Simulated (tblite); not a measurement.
Species: C₆H₂NS (doublet state).
Bonds: C1–C2 (triple), C2–C3, C3–S4 (double), C3–C5, C5–C6 (triple), C6–C7, C7–N8 (double). Hydrogens: H9 on C1; H10 on C7.

The geometry is computed with GFN2-xTB (gas phase). This method treats the open shell by occupation alone, without spin polarisation.

Question: What internal coordinates does the optimisation give?

Answer: 
| bond | length (Å) |
| --- | --- |
| C1≡C2 | 1.204 |
| C2–C3 | 1.404 |
| C3=S4 | 1.649 |
| C3–C5 | 1.402 |
| C5≡C6 | 1.211 |
| C6–C7 | 1.421 |
| C7=N8 | 1.229 |
| C1–H9 | 1.050 |
| C7–H10 | 1.104 |

A selection of angles:
| angle | degrees |
| --- | --- |
| C1–C2–C3 | 177.4 |
| C2–C3–S4 | 121.8 |
| C2–C3–C5 | 117.3 |
| S4–C3–C5 | 121.0 |
| C3–C5–C6 | 176.2 |
| C5–C6–C7 | 177.3 |
| C6–C7–N8 | 127.6 |

The C–C distances run from 1.204 Å (C1≡C2, drawn triple) to 1.421 Å (C6–C7, drawn single), a spread of 0.217 Å. C3 (carbon bonded to 2 C and S) is planar (angles 121.8°, 121.0° and 117.3°, sum 360.0°, 0.00 Å off the plane of its three neighbours). C7 (carbon bonded to C, N and H) is planar (angles 127.6°, 120.9° and 111.4°, sum 360.0°, 0.00 Å off the plane of its three neighbours).

Point group: C1 (no symmetry element, even within 0.4 Å). GFN2-xTB frequencies show an imaginary mode (30i cm⁻¹), so the point is no minimum at that level. 2 starts were optimised and ended at 0.00 and 0.04 kcal/mol (GFN2-xTB); the lowest of these is shown.

On one thread of an Arm Neoverse V2, on a shared host, this took 0.14 s wall. This is the geometry optimisation.
